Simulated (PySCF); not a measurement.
Species: C7H8F4O.
Numbering: `[O:1]=[C:2]([F:3])[C:4]1([C:5]([F:6])([F:7])[F:8])[CH2:9][CH2:10][CH2:11][CH2:12]1`

NICS = −σ at a ghost point: NICS(0) at the centroid of the ring atoms, NICS(1) 1 Å to either side along the normal of their mean plane, zz for the tensor component along that normal. Level: GIAO PBE0/pcSseg-1 (PySCF, non-relativistic, gas phase) on the GFN2-xTB geometry, one conformer.

Ring bond lengths (Å), with Mayer bond orders in brackets: C4–C9 1.553 (0.94), C9–C10 1.529 (1.03), C10–C11 1.525 (1.03), C11–C12 1.528 (1.03), C12–C4 1.550 (0.95).

Task: What do the NICS probes read (ppm)?

Result: 
```csv
ring,type,NICS(0),"NICS(1), two faces","NICS(1)zz, two faces",rms pucker (Å),"centre to ring atoms, mean (Å)"
C4–C9–C10–C11–C12,5-membered carbocycle; formal bonds all single,-5.5,-3.7 / -4.0,-5.0 / -4.6,0.18,1.29
```

Task: What can be read from them?

Result: 
- C4–C9–C10–C11–C12: mean NICS(1)zz -4.8 ppm, shielded. C4, C9, C10, C11, C12 have four or more neighbours, and the NICS criterion for π rings isn't applied.

Run time: the PBE0/pcSseg-1 NMR shielding run behind this (20 atoms in its input) took 69 s of wall time on one thread of Arm Neoverse V1, with a peak memory of 1.1 GiB. The machine was shared with other jobs, which can slow a run.
